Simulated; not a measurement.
Nb, configuration [Kr] 4d4 5s1 (the NIST ground configuration). Method: scalar-relativistic Kohn-Sham, r2SCAN, spin-polarised, spherical densities, finite nucleus; open shells are filled with parallel spins first (spin-orbit coupling, left out, can overturn this in heavy ions); meta-GGA in the generalised Kohn-Sham scheme; Fermi nuclear charge, rms radius 4.324 fm; computed with a radial shooting solver on a logarithmic mesh with Libxc functionals.

Normalised radial functions P(r) = r R(r), r in bohr:

r         3d down    4s up    4p up
0.006046   0.0003   0.1403   0.0108
0.009387   0.0012   0.1826   0.0233
0.01446    0.0040   0.2139   0.0484
0.02245    0.0132   0.2058   0.0963
0.03458    0.0407   0.1162   0.1732
0.0537     0.1187  -0.0833   0.2706
0.08338    0.3082  -0.3125   0.3202
0.1284     0.6696  -0.3213   0.1910
0.1994     1.1757   0.0973  -0.1837
0.3072     1.5205   0.5509  -0.4977
0.4769     1.3276   0.2182  -0.2160
0.7346     0.7006  -0.7220   0.5679
1.141      0.1867  -1.0466   0.9867
1.771      0.0193  -0.5173   0.6338
2.728      0.0006  -0.1002   0.1860
4.236      0.0000  -0.0058   0.0210
6.525      0.0000  -0.0001   0.0007
10.13      0.0000  0.0000   0.0000

3d down: eigenvalue -197.83 eV, 0 radial nodes, <r> = 0.433 bohr, 90 % of the charge inside 0.693 bohr. 4s up: eigenvalue -60.531 eV, 3 radial nodes at r = 0.0458, 0.185, 0.531 bohr, <r> = 1.17 bohr, 90 % of the charge inside 1.71 bohr. 4p up: eigenvalue -36.172 eV, 2 radial nodes at r = 0.165, 0.544 bohr, <r> = 1.32 bohr, 90 % of the charge inside 1.96 bohr.

Cost: the calculation behind this took 0.18 s of wall time on one thread (processor not recorded).
